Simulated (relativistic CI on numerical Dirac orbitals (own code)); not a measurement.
## Level scheme of Ds⁹³⁺

These numbers are calculated, not measured: Dirac-Coulomb-Breit CI, KLI orbitals optimised for each configuration, a model potential for QED, unscaled Slater integrals (own radial code, finite nucleus).

Configuration list (outside the closed core [Ne]): 3s²3p⁵, 3s²3p⁴3d, 3s3p⁶, 3s3p⁵3d, 3s3p⁴3d², 3p⁶3d, 3s²3p⁴4s, 3s²3p³3d4p, 3s²3p⁴4p, 3s3p⁴3d4s, 3s²3p⁴4d, 3p⁶4s, 3s²3p⁴4f, 3s²3p³3d4s, 3s²3p²3d²4s, 3s3p³3d²4s, 3s²3p²3d4s², 3s²3p²3d4s4p, 3s²3p²3d4s4d. Double excitations out of closed p, d and f shells are left out; levels of such configurations are missing from the list, as are those of other unlisted configurations, and high levels can miss mixing partners.

The lowest level is 3s²3p⁵ ²P°3/2, with 100 % of that term; Hund's rules for 3s²3p⁵ give ²P° with J = 3/2, in agreement.

```csv
No.,Configuration,Term,J,E (eV),%,Lifetime (s)
1,3s²3p⁵,²P°,3/2,0.00,100,
2,3p⁴(1D)3d,²D,3/2,392.95,34,1.28e-10
3,3p⁴(3P)3d,⁴D,5/2,404.36,31,3.93e-11
4,3p⁴(3P)3d,²F,7/2,405.33,38,5.10e-02
5,3p⁴(3P)3d,⁴P,1/2,406.06,53,1.37e-11
6,3p⁴(1S)3d,²D,3/2,442.88,66,7.54e-11
7,3p⁴(1D)3d,²F,7/2,884.33,49,1.60e-09
8,3p⁴(3P)3d,⁴F,9/2,886.45,67,1.63e-09
9,3p⁴(3P)3d,²P,1/2,904.49,64,6.89e-13
10,3p⁴(1S)3d,²D,5/2,937.35,56,2.17e-11
11,3p⁴(3P)3d,²P,3/2,949.70,46,1.98e-13
12,3p⁴(3P)3d,²D,5/2,956.98,66,1.47e-13
13,3s²3p⁵,²P°,1/2,2657.12,100,2.45e-12
14,3s3p⁶,²S,1/2,3008.19,52,2.99e-14
15,3p⁴(3P)3d,⁴D,1/2,3034.19,61,7.16e-14
16,3p⁴(3P)3d,⁴F,3/2,3045.58,37,4.51e-12
17,3p⁴(1D)3d,²G,7/2,3054.62,60,9.88e-12
18,3p⁴(3P)3d,⁴F,5/2,3054.90,51,3.00e-13
19,3p⁴(3P)3d,²D,5/2,3114.38,40,7.66e-15
20,3p⁴(1D)3d,²D,3/2,3121.86,34,7.38e-15
21,3p⁴(1D)3d,²P,1/2,3146.47,31,3.02e-15
22,3s3p⁵3d,⁴P°,1/2,3413.15,86,8.89e-15
23,3s3p⁵3d,⁴P°,3/2,3431.64,44,8.94e-15
24,3s3p⁵3d,²F°,7/2,3440.29,50,8.99e-15
25,3s3p⁵3d,⁴D°,5/2,3440.32,39,8.62e-15
26,3s3p⁵3d,²P°,1/2,3496.26,70,3.72e-15
27,3s3p⁵3d,²F°,5/2,3497.06,63,3.74e-15
28,3s3p⁵3d,²D°,3/2,3504.22,57,3.70e-15
29,3p⁴(3P)3d,⁴D,7/2,3527.72,47,5.69e-12
30,3p⁴(3P)3d,²P,3/2,3543.42,50,5.87e-12
```

Energies count from the lowest computed level; ° marks odd parity; lifetimes are radiative, by E1, M1, E2, M2, E3 decay to levels of this space only. Percentages are summed over parent terms; the parents shown are those of the largest component, closed shells are left out there.

The mean weight of the leading LS term, summed over parents, in these 30 levels is 55 %, and that of the leading jj configuration (from the same eigenvectors) 97 %, so jj coupling describes them better and the LS labels are nominal.

At this charge energies of transitions that change n are usually good to better than 1 %, and those within a shell (Δn = 0) to a few per cent.

LS names give the leading component of a level, which can be under half, so a name can repeat, a term be missing and a line seem to break the LS rules.

The calculation behind this took 1.4 s on one thread of Arm Neoverse V2. The host was shared with other jobs, which can slow a run.
